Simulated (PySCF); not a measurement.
Gas-phase reaction: 4 InH + C4H8 (1-butene) = 4 InCH3

Computed with PySCF and rigid-rotor harmonic-oscillator thermochemistry at 1 bar. † marks an energy on the PBE0/def2-TZVP geometry and frequencies; other levels use their own. All species are closed-shell singlets. In: scalar-relativistic def2 core potential, no spin-orbit coupling. InH, InCH3: computed as isolated molecules; such fragments, hydroxides, amides, oligomers or adducts are transient or little studied in the gas.

M06-2X/def2-TZVP† gives ΔH°(298 K) = -193 kJ.

Problem. What do ωB97X-V/def2-TZVP†, PBE/def2-SVP, PBE0/def2-TZVP give?

Solution. ωB97X-V/def2-TZVP†: -170 kJ; PBE/def2-SVP: -152 kJ; PBE0/def2-TZVP: -181 kJ. For scale, ΔH°(298 K) is -193 kJ at this level, -171 kJ at ωB97M-V/def2-TZVP†, and runs from -223 to 97 kJ over the 17 levels computed.
